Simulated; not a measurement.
Results of a calculation; reference values are marked as such.
Excited configurations of Pa2+: one electron is placed in a higher orbital outside [Rn] 5f2. The ground configuration is [Rn] 5f2 6d1. Level of theory: Dirac Kohn-Sham, BLYP, spin-unpolarised, spherical densities, finite nucleus; open shells are shared between the two j in proportion to 2j + 1; Fermi nuclear charge, rms radius 5.6995 fm (a radial shooting solver on a logarithmic mesh with Libxc functionals). Excitation = E - E(ground); binding = E(ion) - E, where the ion is the core of charge +3; n* = 3/sqrt(2 binding) in atomic units, and the quantum defect is n - n*. Eigenvalue and <r> are those of j = l + 1/2.

outer orbital,excitation (eV),binding (eV),n*,quantum defect,eigenvalue (eV),<r> (bohr)
6f,10.219,7.601,4.014,1.986,-5.930,6.048
7s,-0.651,18.471,2.575,4.425,-15.406,3.551
7p,4.087,13.734,2.986,4.014,-10.886,4.534
7d,9.091,8.730,3.745,3.255,-7.191,6.338
7f,12.666,5.155,4.874,2.126,-4.208,10.22

The Delta-SCF ionisation energy is 17.820 eV (NIST Atomic Spectra Database: 18.6 eV, semi-empirical). Self-interaction in the functional shifts the binding energies and quantum defects, so they are the method's values and not measured ones. Spin polarisation and multiplet splitting are left out, so open shells lie too high by an amount that depends on their filling. Sharing an open shell by 2j + 1 raises it above the true ground level by a part of the spin-orbit splitting, which enters the differences from NIST. A negative excitation energy means that this level of theory puts the configuration below the NIST ground configuration.

Beside tabulated values, note that spin-unpolarised runs miss the spin-polarisation part of the exchange energy of open shells.

Cost: 7 timed runs behind this took 0.26 to 0.42 s of wall time each (median 0.28 s), on one thread (processor not recorded).
